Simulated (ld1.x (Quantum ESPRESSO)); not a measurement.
## Building the PAW potential for Bi (Z = 83) (PBE, scalar-relativistic).

ld1.x (Quantum ESPRESSO) 7.5 input, shortened:

```
&input
   title='Bi', zed=83., rel=1, dft='PBE', iswitch=3,
   config='[Xe] 4f14 5d10 6s2 6p0 6d-2'
 /
 &inputp
   pseudotype=3, lpaw=.true., tm=.true., lloc=-2, rcloc=1.70,
   nlcc=.true., new_core_ps=.true., rcore=1.25,
   which_augfun='PSQ', rmatch_augfun=1.60
 /
6
6S  1  0   2.00   0.00  1.80  2.15  0.0
6S  1  0   0.00  -2.60  1.80  2.15  0.0
6P  2  1   0.00   0.00  1.80  2.05  0.0
6P  2  1   0.00  -0.50  1.80  2.05  0.0
6D  3  2  -2.00   0.05  1.55  1.80  0.0
6D  3  2  -2.00   2.25  1.55  1.80  0.0
 &test
   configts(1)='6s2 6p0'
 /
```

Is a potential produced?

No. ld1.x (Quantum ESPRESSO) 7.5 stopped with "new_paw_hamiltonian: negative rho": the spherical valence density built from the smooth waves and the augmentation charge turned negative at some radius.

The calculation behind this lasted 0.17 s of wall time on one thread (processor not recorded).
